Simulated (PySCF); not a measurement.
Isomers of C8H5F3. Level of theory: PBE0-D3(BJ)/def2-SVP geometry optimisation, gas phase (PySCF 2.14.0). One conformer each; no zero-point energy, no entropy. No frequencies were run at this level. Point groups hold within 0.08 Å.

Question: Rank from lowest to highest electronic energy at this level (kcal/mol).
A. `[F:1][C:2]([F:3])=[C:4]([F:5])[c:6]1[cH:7][cH:8][cH:9][cH:10][cH:11]1` with C2–C4–C6–C7 179°
B. `[CH2:1]=[CH:2][CH2:3][C:4]#[C:5][C:6]#[C:7][C:8]([F:9])([F:10])[F:11]` with C1–C2–C3–C4 -124°

Answer: A (0.0), B (77.1).

As drawn, the lower has an aromatic ring, which the higher lacks; the higher has a C≡C bond, which the lower lacks.

```
            SMILES      E (Eh)  E rel (kcal/mol)  dipole (D)  point group       A, B, C (MHz)
FC(F)=C(F)c1ccccc1  -606.27125               0.0        1.60           Cs  2452, 704.5, 547.3
C=CCC#CC#CC(F)(F)F  -606.14845              77.1        4.20           C1  3689, 281.6, 276.6
```

Of two timed runs behind this (PBE0-D3(BJ)/def2-SVP geometry optimisation; inputs of 16 atoms), the shorter took 2.3 min of wall time and the longer 9.8 min, on one thread of Intel Xeon 6975P-C (where recorded). Some hosts were shared with other jobs, which can slow a run.
